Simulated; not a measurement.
Ionisation ladder of bromine, from Br to Br21+. Each ion is in the ground configuration listed by NIST, and IE = E(next ion) - E(this ion). All-electron calculation, scalar-relativistic Kohn-Sham, exchange-only LDA, spin-polarised, spherical densities, point nucleus; open shells are filled with parallel spins first. Program: a radial shooting solver on a logarithmic mesh with Libxc functionals.

species      configuration  E (hartree)  IE, Delta-SCF (eV)  <r> HOMO (bohr)  IE, NIST (eV)       kind  error (eV)
Br       [Ar] 3d10 4s2 4p5  -2599.95698              10.640             2.15         11.814       exp.      -1.174
Br+      [Ar] 3d10 4s2 4p4  -2599.56596              19.852             1.99         21.591       exp.      -1.739
Br2+     [Ar] 3d10 4s2 4p3  -2598.83643              34.105             1.85          34.87       exp.      -0.766
Br3+     [Ar] 3d10 4s2 4p2  -2597.58310              45.889             1.77          47.78       exp.      -1.893
Br4+     [Ar] 3d10 4s2 4p1  -2595.89670              58.133             1.69          59.60       exp.      -1.462
Br5+         [Ar] 3d10 4s2  -2593.76036              86.677             1.47          87.39       exp.      -0.713
Br6+         [Ar] 3d10 4s1  -2590.57504              103.30             1.43          103.0  semi-emp.        +0.3
Br7+             [Ar] 3d10  -2586.77889              190.61            0.576          192.6       exp.        -2.0
Br8+              [Ar] 3d9  -2579.77405              225.09            0.558            224     theory        +1.1
Br9+              [Ar] 3d8  -2571.50214              261.26            0.542            261     theory        +0.3
Br10+             [Ar] 3d7  -2561.90113              298.99            0.527            301     theory        -2.0
Br11+             [Ar] 3d6  -2550.91338              338.17            0.513            338     theory        +0.2
Br12+             [Ar] 3d5  -2538.48598              391.77            0.495            393     theory        -1.2
Br13+             [Ar] 3d4  -2524.08867              435.54            0.483            436     theory        -0.5
Br14+             [Ar] 3d3  -2508.08288              480.76            0.472            481     theory        -0.2
Br15+             [Ar] 3d2  -2490.41538              527.34            0.461            530     theory        -2.7
Br16+             [Ar] 3d1  -2471.03604              575.17            0.452            577     theory        -1.8
Br17+                 [Ar]  -2449.89876              717.13            0.484            716  semi-emp.        +0.8
Br18+         [Ne] 3s2 3p5  -2423.54471              762.07            0.478            761  semi-emp.        +1.1
Br19+         [Ne] 3s2 3p4  -2395.53932              806.75            0.472            810  semi-emp.        -3.0
Br20+         [Ne] 3s2 3p3  -2365.89178              866.97            0.465            870  semi-emp.        -3.0
Br21+         [Ne] 3s2 3p2  -2334.03138              914.72            0.460            921  semi-emp.        -6.1

Reference values: NIST Atomic Spectra Database (exp. = measured, semi-emp. = semi-empirical, theory = theoretical value adopted there). Errors are taken from the NIST values before rounding. The ionisation energy per charge of the ion left behind rises most, in proportion, at Br7+ ([Ar] 3d10), from 14.757 to 23.826 eV. Against the entries that are not theoretical the mean signed error is -2.3 % and the largest -9.9 %. Open shells are spherical and high-spin; term and fine-structure splittings are not resolved.

Timing: 23 timed runs behind this took 0.1 to 0.2 s of wall time each (median 0.13 s), on one thread (processor not recorded).
